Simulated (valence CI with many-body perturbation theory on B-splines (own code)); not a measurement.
Energy levels of Es⁶⁶⁺

Calculated by configuration interaction combined with many-body perturbation theory (CI+MBPT): five valence electrons over a frozen Dirac-Fock core [Ar] 3d10, radial functions for each j: 9 s, 9 p, 8 d, 6 f, 3 g, 1 h, with the one-electron correlation potential Σ1 (screened to all orders), the two-electron term Σ2, the three-electron term Σ3, Breit, model QED; selected single and double excitations, second order for the rest, scaled by the run's own slope (own B-spline code, finite nucleus).

The last digits are not significant, and no measured levels were compared; by estimate large intervals hold to a few tenths of a per cent, small ones and those within an open d or f shell to about a per cent. Among the levels kept, up to 630 cm⁻¹ of a level comes from second order outside the variational space, and about a tenth of that is noise between levels of different J, which matters for small intervals.

Levels 1 to 33 of 33, with energies above the lowest level, (4s^2 4p1/2^2 4p3/2) J=3/2. "Leading %" is the weight of the configuration and term that name the level; weights of strongly mixed levels are sums over their largest components and can fall short, so below about 35 % the name and the second component can differ from the true leading terms, or belong to a minority configuration. In the jj column 3d3/2^4 stands for four electrons in 3d with j = 3/2. Lifetimes count E1, E2, E3, M1 and M2 decay at the calculated energies, and are blank where another channel may lead or the interval is too uncertain; long ones can be off by a factor of two.

| No. | Configuration | Term | J | E (× 10³ cm⁻¹) | Leading % | Lifetime | Leading jj |
| --- | --- | --- | --- | --- | --- | --- | --- |
| 1 | 4s2 4p3 | 2P° | 3/2 | 0.00 | 49 |  | 4s^2 4p1/2^2 4p3/2 (100 %) |
| 2 | 4s2 4p2 4d | 2D | 3/2 | 1991.7 | 43 | 18.2 ps | 4s^2 4p1/2^2 4d3/2 (100 %) |
| 3 | 4s2 4p2 4d | 2D | 5/2 | 2826.0 | 35 | 965 fs | 4s^2 4p1/2^2 4d5/2 (99 %) |
| 4 | 4s2 4p3 | 4S° | 3/2 | 3669.6 | 55 | 1.15 ns | 4s^2 4p1/2 4p3/2^2 (100 %) |
| 5 | 4s2 4p3 | 2D° | 5/2 | 3732.2 | 99 | 3.25 ns | 4s^2 4p1/2 4p3/2^2 (99 %) |
| 6 | 4s2 4p3 | 2P° | 1/2 | 3817.6 | 99 | 1.82 ns | 4s^2 4p1/2 4p3/2^2 (99 %) |
| 7 | 4s2 4p2 4f | 2F° | 5/2 | 4989.6 | 41 | 1.16 ps | 4s^2 4p1/2^2 4f5/2 (99 %) |
| 8 | 4s 4p4 | 4P | 5/2 | 5053.5 | 67 | 700 fs | 4s 4p1/2^2 4p3/2^2 (97 %) |
| 9 | 4s 4p4 | 2S | 1/2 | 5241.6 | 62 | 288 fs | 4s 4p1/2^2 4p3/2^2 (94 %) |
| 10 | 4s2 4p2 4f | 2F° | 7/2 | 5247.8 | 37 | 2.10 ps | 4s^2 4p1/2^2 4f7/2 (99 %) |
| 11 | 4s 4p4 | 2P | 3/2 | 5256.5 | 46 | 155 fs | 4s 4p1/2^2 4p3/2^2 (89 %) |
| 12 | 4s2 4p2 4d | 4F | 5/2 | 5646.2 | 46 | 25.5 ps | 4s^2 4p1/2 4p3/2 4d3/2 (99 %) |
| 13 | 4s2 4p2 4d | 4F | 3/2 | 5657.9 | 40 | 1.49 ps | 4s^2 4p1/2 4p3/2 4d3/2 (98 %) |
| 14 | 4s2 4p2 4d | 4D | 1/2 | 5658.1 | 80 | 25.9 ps | 4s^2 4p1/2 4p3/2 4d3/2 (99 %) |
| 15 | 4s2 4p2 4d | 2G | 7/2 | 5714.2 | 56 | 114 ps | 4s^2 4p1/2 4p3/2 4d3/2 (99 %) |
| 16 | 4s2 4p2 4d | 2D | 5/2 | 5895.9 | 38 | 76.1 fs | 4s^2 4p1/2 4p3/2 4d3/2 (97 %) |
| 17 | 4s2 4p2 4d | 2D | 3/2 | 5925.2 | 35 | 52.6 fs | 4s^2 4p1/2 4p3/2 4d3/2 (91 %) |
| 18 | 4s2 4p2 4d | 2P | 1/2 | 5933.9 | 39 | 66.4 fs | 4s^2 4p1/2 4p3/2 4d3/2 (95 %) |
| 19 | 4s2 4p2 4d | 4D | 7/2 | 6385.8 | 48 | 318 ps | 4s^2 4p1/2 4p3/2 4d5/2 (100 %) |
| 20 | 4s2 4p2 4d | 2G | 9/2 | 6459.3 | 65 | 8.18 ns | 4s^2 4p1/2 4p3/2 4d5/2 (100 %) |
| 21 | 4s2 4p2 4d | 2P | 3/2 | 6472.8 | 47 | 1.28 ps | 4s^2 4p1/2 4p3/2 4d5/2 (99 %) |
| 22 | 4s2 4p2 4d | 2F | 5/2 | 6496.3 | 38 | 1.35 ps | 4s^2 4p1/2 4p3/2 4d5/2 (99 %) |
| 23 | 4s2 4p2 4d | 4P | 5/2 | 6610.0 | 40 | 412 fs | 4s^2 4p1/2 4p3/2 4d5/2 (97 %) |
| 24 | 4s2 4p2 4d | 2F | 7/2 | 6630.1 | 66 | 522 fs | 4s^2 4p1/2 4p3/2 4d5/2 (98 %) |
| 25 | 4s2 4p2 4d | 2D | 3/2 | 6661.7 | 60 | 771 fs | 4s^2 4p1/2 4p3/2 4d5/2 (99 %) |
| 26 | 4s2 4p2 4d | 2P | 1/2 | 6677.7 | 55 | 621 fs | 4s^2 4p1/2 4p3/2 4d5/2 (98 %) |
| 27 | 4s 4p3 4d | 4D° | 5/2 | 7019.9 | 29 | 7.73 ps | 4s 4p1/2^2 4p3/2 4d3/2 (98 %) |
| 28 | 4s 4p3 4d | 4D° | 3/2 | 7026.9 | 29 | 2.81 ps | 4s 4p1/2^2 4p3/2 4d3/2 (98 %) |
| 29 | 4s 4p3 4d | 4P° | 1/2 | 7031.3 | 47 | 9.75 ps | 4s 4p1/2^2 4p3/2 4d3/2 (98 %) |
| 30 | 4s 4p3 4d | 2F° | 7/2 | 7086.9 | 25 | 7.53 ps | 4s 4p1/2^2 4p3/2 4d3/2 (97 %) |
| 31 | 4s 4p3 4d | 2D° | 3/2 | 7199.8 | 33 | 282 fs | 4s 4p1/2^2 4p3/2 4d3/2 (92 %) |
| 32 | 4s 4p3 4d | 2F° | 5/2 | 7261.2 | 35 | 140 fs | 4s 4p1/2^2 4p3/2 4d3/2 (95 %) |
| 33 | 4s 4p3 4d | 4D° | 1/2 | 7268.5 | 45 | 173 fs | 4s 4p1/2^2 4p3/2 4d3/2 (95 %) |

The ionisation energy to 4s2 4p2 3P_0 of the next ion comes out as 4707.4 eV (NIST: 4700 ± 40 eV (theoretical)). All 33 levels together are meant to be complete up to 7487.8 × 10³ cm⁻¹.

Timing: the calculation behind this needed 71 s on one thread of Arm Neoverse V1. The host was shared with other jobs.
